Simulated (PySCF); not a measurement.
Geometry (Å), atoms numbered from 1 in this order:
```xyz
17

Cu    0.4183    0.1543   -1.4264
N     0.2155   -0.1121    0.4313
C    -1.0063   -0.1805    0.9863
C    -1.1978   -0.3872    2.3460
C    -0.0843   -0.5304    3.1705
C     1.1827   -0.4591    2.5958
C     1.2900   -0.2492    1.2274
H    -1.8541   -0.0651    0.3071
H    -2.2120   -0.4357    2.7464
H    -0.2017   -0.6951    4.2439
H     2.0867   -0.5643    3.1979
H     2.2658   -0.1857    0.7407
O     0.7336    0.3802   -3.1643
C    -0.2000    0.7443   -4.0988
H    -1.0509    0.0290   -4.2121
H     0.2594    0.8154   -5.1105
H    -0.6734    1.7407   -3.9207
```

Geometry: PBE0-D3(BJ)/def2-SVP; GIAO absolute shieldings from PySCF 2.14.0 with density-fitted response routines, gas phase, non-relativistic, averaged over equivalent atoms.

At PBE0/pcSseg-1 (pcSseg-2 on Cu) (249 basis functions):
| atoms | σ (ppm) |
| --- | --- |
| Cu1 | 442.6 |
| N2 | -18.7 |
| C3/C7 | 28.9 |
| C5 | 41.3 |
| C4/C6 | 53.4 |
| C14 | 124.1 |
| H8/H12 | 22.66 |
| H10 | 23.47 |
| H9/H11 | 23.88 |
| H15/H16/H17 | 27.23 |
| O13 | 354.3 |

Problem. Predict the values at PBE/pcSseg-1 (pcSseg-2 on Cu) on the same geometry.

Solution. 
```tsv
atoms	σ at PBE/pcSseg-1 (pcSseg-2 on Cu)	change
Cu1	-44.0	-486.6
N2	-7.2	+11.5
C3/C7	29.7	+0.8
C5	44.3	+3.0
C4/C6	50.2	-3.2
C14	116.6	-7.5
H8/H12	23.03	+0.37
H10	23.98	+0.51
H9/H11	24.20	+0.32
H15/H16/H17	26.81	-0.42
O13	273.0	-81.3
```

The largest change is at Cu1 (Cu bonded to N, O). Cost: 249 basis functions. The order of the carbon signals is the same at both levels.

Wall-clock times with 17 atoms in the input: PBE0/pcSseg-1 Cu:pcSseg-2 NMR shielding, 38 s; PBE/pcSseg-1 Cu:pcSseg-2 NMR shielding, 40 s. They ran on 2 threads of Intel Xeon 6975P-C. This isn't a like-for-like benchmark. The hosts were shared with other jobs.
